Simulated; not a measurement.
Reaction (redistribution): `N[Si](O)(S)[SeH]` + `N=[CH][AlH][NH2]` → `[NH2][AlH][SeH]` + `N=C[Si](N)(O)S`

Calculated with an electronic-structure code (gas phase, PBE0-D4/def2-TZVP geometries, no zero-point term in ΔE). CCSD(T)/CBS is the MP2 limit (def2-TZVPP, def2-QZVPP) plus CCSD(T) − MP2 in def2-TZVPP, frozen cores. DFT in def2-TZVPP. B3LYP here is the variant with VWN-RPA as its local correlation; programs differ in this. For Se outer-core shells are correlated without core-valence functions, which leaves a few kJ/mol of doubt a bond. Scalar relativity is left out up to krypton. Each species was taken in one conformer, which may not be the lowest.

```tsv
level	ΔE (kJ/mol)	difference from CCSD(T)/CBS
PBE-D4	-66.1	3.7
r2SCAN-D4	-71.5	-1.7
PBE0-D4	-70.2	-0.4
PBE	-66.7	3.1
B3LYP	-68.2	1.6
SCS-MP2/def2-TZVPP	-70.3	-0.5
CCSD(T)/def2-TZVPP	-72.4	-2.6
HF/def2-QZVPP	-74.8	-5.0
SCS-MP2/def2-QZVPP	-68.8	1.0
MP2/CBS(def2)	-68.8	1.0
CCSD(T)/CBS	-69.8	0
```

Largest T1 diagnostic among the species: 0.012.

From PBE to PBE0 (25 % exact exchange), in def2-TZVPP and without D4, ΔE moves by −4.0 kJ/mol. In def2-TZVPP, CCSD(T) changes the Hartree–Fock value by +3.4 kJ/mol (the triples alone add +0.5 kJ/mol) and MP2 changes it by +4.3 kJ/mol.

CCSD(T)/CBS has its own doubt, a few kJ/mol and more with outer-core shells, so smaller differences from it don't rank the levels.

Wall-clock times of runs on species here (7 to 12 atoms): PBE-D4/def2-TZVPP single point (4 runs), 2 to 2.7 s each on 2 to 4 threads, plus one NVIDIA H100 GPU for one of the runs; PBE0-D4/def2-TZVP vibrational analysis (3 runs), 73 s to 2.4 min each on 2 to 4 threads. They ran on various AMD EPYC, Arm Neoverse and Intel Xeon processors. The hosts and some GPUs were shared, so the times are rough. The program was a development build.
